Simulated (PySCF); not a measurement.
**Dipole response of Rn⁺ (radon, charge +1)**

[Xe] 4f14 5d10 6s2 6p5, 2P determinant. Calculation: PySCF 2.14, in aug-cc-pV5Z-PP with ECP60MDF (8s8p6d4f3g2h, 139 functions); scalar relativity through the core potential. Coupled (time-dependent) response in atomic units; α is the mean over directions.

```csv
method,mean α (bohr³),"α xx, yy, zz",C₆ (like pair),S(−4)
PBE0,22.08,"20.78, 22.74, 22.74",223.4,75.46
```

S(−4) is the Cauchy moment in α(ω) = α(0) + S(−4) ω² + …

Spin-orbit coupling is absent.

α(iu) at PBE0:

```
u (hartree)  α(iu) (bohr³)
          0          22.08
     0.0500          21.90
      0.100          21.36
      0.200          19.50
      0.300          17.13
      0.500          12.63
      0.750          8.713
       1.00          6.315
       1.50          3.820
       2.00          2.625
       3.00          1.512
       5.00         0.7053
```

A single London oscillator, α(iu) = α/(1 + u²/ω²), gives C₆ = (3/4) ω α². Matching the computed C₆ needs ω = 4 × 223.4 / (3 × 22.08²) = 0.611 hartree.

For an ion, C₆ is the dispersion term alone; charge-induced terms of lower order in 1/R come first.

The components differ because the open shell of this determinant is not spherical; for a pure term their mean is the scalar polarisability.

Energies and moments cover only the electrons outside the core potential. Spin-orbit coupling, absent here, splits the open shell strongly.
